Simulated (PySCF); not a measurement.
Highest harmonic wavenumber (cm⁻¹) of eight silicon and germanium compounds: PBE-D3(BJ) beside B3LYP-D3(BJ), computed with PySCF for isolated molecules in the bases named; differences from unrounded values. The eight are the first of their class met in an unordered collection, after screening for sound electronic states; none was chosen by its value. Each level has its own optimised geometry.

```tsv
molecule	basis	B3LYP-D3(BJ)
CH₄ClFOSi, SMILES [Si@H](Cl)(CO)F	def2-SVP	3814
3-silyloxypropanenitrile (C₃H₇NOSi), SMILES N#CCCO[SiH3]	def2-SVP	3111
CH8ClNSi2, SMILES C[Si@@](N)([SiH3])Cl	def2-SVP	3640
ClH₆NSSi₂, SMILES N[SiH2]S[SiH2]Cl	def2-SVP	3657
Si(H)2(OAc)(OH) (C₂H₆O₃Si), SMILES CC(=O)O[SiH2]O	def2-SVP	3879
C3H5ClGeO, SMILES C=[C](Cl)[GeH2][CH]=O	def2-SVP	3235
Si(F)2(Me)(SH) (CH₄F₂SSi), SMILES S[Si](F)(F)C	def2-SVP	3141
C3H8O2Si, SMILES C[C@H]([SiH2]O)C=O	def2-SVP	3878
```

### Question
Estimate the PBE-D3(BJ) values and say how PBE-D3(BJ) differs from B3LYP-D3(BJ) over the set. (The exact figures need the calculation; the answer reports its results.)

### Answer

```csv
molecule,PBE-D3(BJ),difference
"CH₄ClFOSi, SMILES [Si@H](Cl)(CO)F",3699,-114
"3-silyloxypropanenitrile (C₃H₇NOSi), SMILES N#CCCO[SiH3]",3044,-67
"CH8ClNSi2, SMILES C[Si@@](N)([SiH3])Cl",3564,-76
"ClH₆NSSi₂, SMILES N[SiH2]S[SiH2]Cl",3578,-79
"Si(H)2(OAc)(OH) (C₂H₆O₃Si), SMILES CC(=O)O[SiH2]O",3771,-108
"C3H5ClGeO, SMILES C=[C](Cl)[GeH2][CH]=O",3175,-60
"Si(F)2(Me)(SH) (CH₄F₂SSi), SMILES S[Si](F)(F)C",3096,-46
"C3H8O2Si, SMILES C[C@H]([SiH2]O)C=O",3771,-107
```
PBE-D3(BJ) lies below B3LYP-D3(BJ) in 8 and above it in 0 of the eight; the mean signed difference is -82 and the largest -114 cm⁻¹.
